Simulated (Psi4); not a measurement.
CH2F (SMILES [CH2]F), doublet, at a GFN2-xTB geometry.

Psi4 was given this input:
```
memory 2 GB

molecule {
0 2
C     0.00052334    0.46021569    0.46078947
F    -0.00116407   -0.45465534   -0.50735425
H    -0.95081668    0.65452567    0.91257266
H     0.95815328    0.67607827    0.88887881
}

set {
  basis cc-pvtz
  reference uhf
  freeze_core true
}

energy('ccsd(t)')
print_variables()
```

Question: Predict the total energy from Psi4 with CCSD(T)/cc-pVTZ.

Answer: -138.886974 Ha

Question: Give the coupled-cluster correlation energy (without the perturbative part) at the level CCSD(T)/cc-pVTZ.

Answer: -0.4138 Eh

Question: Predict the SCF-reference <S^2> from CCSD(T)/cc-pVTZ.

Answer: 0.762

Question: What nuclear repulsion energy does CCSD(T)/cc-pVTZ give?

Answer: 32.3360 Eh

Question: Give the MP2 correlation energy at the level CCSD(T)/cc-pVTZ.

Answer: -0.3979 Eh

These values belong to the state on which the SCF converged, which isn't shown to be the lowest.

Question: Roughly what does it cost on one core?

Answer: about 100 core-seconds (a rough figure).
